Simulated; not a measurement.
Geometry (Å), basis def2-TZVP:
```xyz
2

Mo     0.00000     0.00000    -0.03962
H      0.00000     0.00000     1.66405
```

Output of a run of the program:

```
Functional definition: PBE
integrals: 0.01 GiB planned
352 factors; their error is unknown
mean field: 0.11 GiB planned
mean field evaluation 1: about -1863.3647 eV, gradient 2.8e1 eV
mean field evaluation 2: about -1809.7053 eV, gradient 7.5e1 eV
mean field evaluation 4: about -1867.9236 eV, gradient 9.9e0 eV
mean field evaluation 8: about -1868.5100 eV, gradient 2.8e-2 eV
mean field evaluation 16: about -1868.5063 eV, gradient 1.6e-5 eV
mean field evaluation 32: about -1868.6997 eV, gradient 2.1e-5 eV
mean field evaluation 64: about -1867.9167 eV, gradient 1.8e-3 eV
mean field evaluation 96: about -1867.9165 eV, gradient 1.5e-1 eV
mean field evaluation 128: about -1868.6924 eV, gradient 2.3e-1 eV
mean field evaluation 160: about -1868.3058 eV, gradient 8.0e-2 eV
mean field evaluation 192: about -1868.6967 eV, gradient 3.2e-1 eV
mean field evaluation 224: about -1868.6975 eV, gradient 1.4e-1 eV
mean field -1868.69971812 eV, -68.6734479908 hartree, gradient 6.0e-6 eV, S^2 4.732308; 19 other end points of the search recorded, 0 dependent functions left out
the calculation of the forces begins
reference -1868.69975373 eV, -68.6734492993 hartree; 9, 6 occupied and 37, 40 virtual orbitals, 352 factors
relax step   1: F+E_penalty+E_count = -1868.69971812 eV  Δ(F+E_penalty+E_count) = +0.000e0 eV  max|allowed force component| = 6.664e-2 eV/Å  Δτ_max = 0.0000 Å  (760 SCF iters, accepted)
these checks for a lower state are left out or cut short: starts, cluster_reference, orbital_swaps, neighbouring_geometries, increment
integrals: 0.01 GiB planned
352 factors; their error is unknown
mean field: 0.11 GiB planned
mean field evaluation 256: about -1868.6999 eV, gradient 2.9e-6 eV
mean field -1868.69988319 eV, -68.6734540569 hartree, gradient 2.9e-6 eV, S^2 4.731674; 0 other end points of the search recorded, 0 dependent functions left out
the calculation of the forces begins
reference -1868.69991877 eV, -68.6734553645 hartree; 9, 6 occupied and 37, 40 virtual orbitals, 352 factors
relax step   2: F+E_penalty+E_count = -1868.69988319 eV  Δ(F+E_penalty+E_count) = -1.651e-4 eV  max|allowed force component| = 2.161e-2 eV/Å  Δτ_max = 0.0036 Å  (55 SCF iters, accepted)
these checks for a lower state are left out or cut short: starts, cluster_reference, orbital_swaps, neighbouring_geometries, increment
integrals: 0.01 GiB planned
352 factors; their error is unknown
mean field: 0.11 GiB planned
mean field -1868.69990215 eV, -68.6734547538 hartree, gradient 9.6e-8 eV, S^2 4.731827; 0 other end points of the search recorded, 0 dependent functions left out
the calculation of the forces begins
reference -1868.69993774 eV, -68.6734560616 hartree; 9, 6 occupied and 37, 40 virtual orbitals, 352 factors
relax step   3: F+E_penalty+E_count = -1868.69990215 eV  Δ(F+E_penalty+E_count) = -1.896e-5 eV  max|allowed force component| = 1.199e-4 eV/Å  Δτ_max = 0.0009 Å  (89 SCF iters, accepted)
integrals: 0.01 GiB planned
352 factors; their error is unknown
mean field: 0.11 GiB planned
mean field evaluation 288: about -1868.5060 eV, gradient 3.0e-3 eV
mean field evaluation 320: about -1868.6887 eV, gradient 2.4e-6 eV
mean field evaluation 352: about -1867.6369 eV, gradient 5.4e0 eV
mean field evaluation 384: about -1867.6593 eV, gradient 1.0e-1 eV
mean field evaluation 416: about -1868.1642 eV, gradient 1.5e0 eV
mean field evaluation 448: about -1867.5140 eV, gradient 6.3e0 eV
mean field evaluation 480: about -1868.6707 eV, gradient 6.5e-1 eV
mean field -1868.69990215 eV, -68.6734547538 hartree, gradient 9.6e-8 eV, S^2 4.731827; 15 other end points of the search recorded, 0 dependent functions left out
the calculation of the forces begins
reference -1868.69993774 eV, -68.6734560616 hartree; 9, 6 occupied and 37, 40 virtual orbitals, 352 factors
Total energy: -1868.69993774 eV, -68.6734560616 hartree
Atom 0 at     0.000000     0.000000    -0.036864 Å, force    -0.000000    -0.000000    -0.000120 eV/Å
Atom 1 at    -0.000000    -0.000000     1.661291 Å, force     0.000000     0.000000     0.000120 eV/Å
Dipole moment:     0.000000    -0.014945    -0.435093 e Å
```

Write an input that produces this run.

This is not unique; one that fits is 
Input:
```yaml
crystal:
  periodic: [false, false, false]
  atoms:
    - {symbol: Mo, position_ang: [-0.00000000, -0.00000000, -0.03962015]}
    - {symbol: H, position_ang: [0.00000000, 0.00000000, 1.66404644]}
basis:
  gaussian:
    orbitals: def2-TZVP
hamiltonian:
  xc: {name: PBE}
magnetization: {spin_polarized: true, initial_magnetization: 3}
relax: {f_tol: 0.003, max_steps: 100}
```

This run is the quartet of MoH (9 up and 6 down electrons), not its ground state, which is a sextet. The determinant is spin-contaminated: <S^2> is 4.73 against 3.75 for a pure quartet. It also breaks the axial symmetry, hence the small dipole component across the bond.
